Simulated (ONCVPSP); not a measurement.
**Scattering properties, ONCV potential for Si**

ONCVPSP 4.0.1 input, shortened (lines: element, Z, core and valence counts, functional; n l f; lmax; l rc ep ncon nbas qcut; lloc lpopt rc5 dvloc0; l nproj debl; icmod fcfact rcfact), revPBE, fully relativistic:

```
  Si 14.00    3    2  -102130      upf
    1    0    2.00
    2    0    2.00
    2    1    6.00
    3    0    1.50
    3    1    2.50
    2
    0    1.80    0.00    3    7    3.60
    1    1.80    0.00    5    9    4.10
    2    1.45    0.47    4    9    5.90
    4    5    1.35    0.00
    0    2    1.40
    1    2    2.80
    2    2    0.50
    3    5.50    1.15
```

Open shells are filled in proportion to 2j + 1.

The phase is arctan(r·R′/R) of the radial function R(r), unwrapped; energies in Ha, scanned from -2 to 5 Ha. A pole is an energy at which the radial function vanishes at the test radius. The pseudo phase is shifted by a multiple of π to meet the all-electron one at the reference energy, and phase errors are pseudo minus all-electron; the curves can meet again beyond the range given. Levels narrower than the energy grid can be missing from the lists of poles.

```json
{"channel": "s", "radius (bohr)": "1.83", "reference energy (Ha)": "-0.41", "poles, all-electron": "1.57", "poles, pseudo": "1.56, 2.84", "unbroken range about the reference energy with phases within 0.05 rad": "below 2.6", "phase error 1 Ha above the reference energy (rad)": "-0.000"}
{"channel": "p3/2", "radius (bohr)": "1.83", "reference energy (Ha)": "-0.16", "poles, all-electron": "2.04", "poles, pseudo": "2.04", "unbroken range about the reference energy with phases within 0.05 rad": "below 4.0", "phase error 1 Ha above the reference energy (rad)": "-0.001"}
{"channel": "p1/2", "radius (bohr)": "1.83", "reference energy (Ha)": "-0.16", "poles, all-electron": "2.03", "poles, pseudo": "2.03", "unbroken range about the reference energy with phases within 0.05 rad": "below 4.0", "phase error 1 Ha above the reference energy (rad)": "-0.001"}
{"channel": "d5/2", "radius (bohr)": "1.47", "reference energy (Ha)": "0.47", "poles, all-electron": "3.59", "poles, pseudo": "3.64", "unbroken range about the reference energy with phases within 0.05 rad": "the whole range", "phase error 1 Ha above the reference energy (rad)": "+0.000"}
{"channel": "d3/2", "radius (bohr)": "1.47", "reference energy (Ha)": "0.47", "poles, all-electron": "3.59", "poles, pseudo": "3.64", "unbroken range about the reference energy with phases within 0.05 rad": "the whole range", "phase error 1 Ha above the reference energy (rad)": "+0.000"}
```

Note: ghosts flagged at negative energy: d5/2 at -1149.7 eV, d3/2 at -1021.8 eV; GHOST(+) flagged for s at 71.9 eV. A true bound ghost makes a file unfit for plane-wave use.

Phases in the p1/2 channel:

```
E (Ha)  all-electron  pseudo
 -1.98         1.130   1.123
 -1.62         1.043   1.037
 -1.26         0.903   0.898
 -0.90         0.653   0.650
 -0.54         0.179   0.178
 -0.18        -0.481  -0.481
  0.18        -0.954  -0.955
  0.54        -1.205  -1.206
  0.90        -1.348  -1.349
  1.26        -1.441  -1.442
  1.62        -1.509  -1.510
  1.98        -1.564  -1.564
  2.34        -1.613  -1.613
  2.70        -1.662  -1.662
  3.06        -1.717  -1.717
  3.42        -1.786  -1.790
  3.78        -1.886  -1.904
  4.14        -2.063  -2.142
  4.50        -2.455  -2.853
  4.86        -3.306  -3.949
```

Run time: the ONCVPSP run behind this took 5.8 s of wall time on one thread (processor not recorded).
